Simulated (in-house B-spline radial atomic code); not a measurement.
## Binding energies in the meitnerium ion Mt⁴⁺

NIST's tabulated ground configuration is [Rn] 5f14 6d5; each binding energy is the energy of the ion with one electron taken from that subshell, relaxed, less that of the parent. Level of theory: Dirac-Hartree-Fock, average of configuration, Fermi nucleus of rms radius 6.01962 fm; calculated with a B-spline radial code for spherical atoms. Energies include first-order Breit, QED and recoil terms.

```tsv
subshell	X-ray name	binding energy (eV)	-ε (eV)	relaxation (eV)
1s	K	177360	178850.8	125.6
2s	L1	35829.3	36115.3	74.5
2p3/2	L3	25588.2	25763.0	71.1
3p1/2	M2	9145.7	9239.2	45.7
3p3/2	M3	6926.4	6988.0	39.6
4s	N1	2783.3	2817.8	22.0
4p1/2	N2	2544.7	2579.5	22.5
4p3/2	N3	1915.1	1939.3	19.3
4f5/2	N6	956.6	977.5	20.7
4f7/2	N7	927	946.8	20.2
5s	O1	746.8	759.9	9.8
5p1/2	O2	641.3	654.0	9.5
5p3/2	O3	468.3	477.0	7.7
6s	P1	169.4	172.7	2.5
6p1/2	P2	131.2	134.0	2.2
5f5/2	-	105.2	110.1	5.1
5f7/2	-	100.4	104.9	4.8
6p3/2	P3	95.66	97.17	1.36
6d	-	50.93	51.59	0.66
```

Relaxation = -ε minus the binding energy without Breit, QED and recoil terms.

Emission lines follow as differences of binding energies, with λ = 12398.42 eV·Å / E:

```csv
line,holes,energy (eV),wavelength (Å)
K-L3,1s → 2p3/2,151771.5,0.081691
K-M3,1s → 3p3/2,170433.3,0.072746
L1-M3,2s → 3p3/2,28902.9,0.42897
```

What screening constant σ does Moseley's law, E = (3/4)·13.6057 eV·(Z - σ)², need for K-L3?

σ = -12.96.

Moseley's non-relativistic formula needs a falling, then negative, screening constant for heavy elements, because relativity binds the 1s electron more strongly than the formula allows.

What does it cost to remove both a 5p1/2 and a 6p3/2 electron?

754.94 eV, which is 17.93 eV more than the two single binding energies together.

What does it cost to remove both a 4f5/2 and a 6p1/2 electron?

1107.9 eV, which is 20.11 eV more than the two single binding energies together.

Run times: 41 timed runs behind this took 0.78 to 2.1 s of wall time each (median 0.9 s), on one thread (processor not recorded).
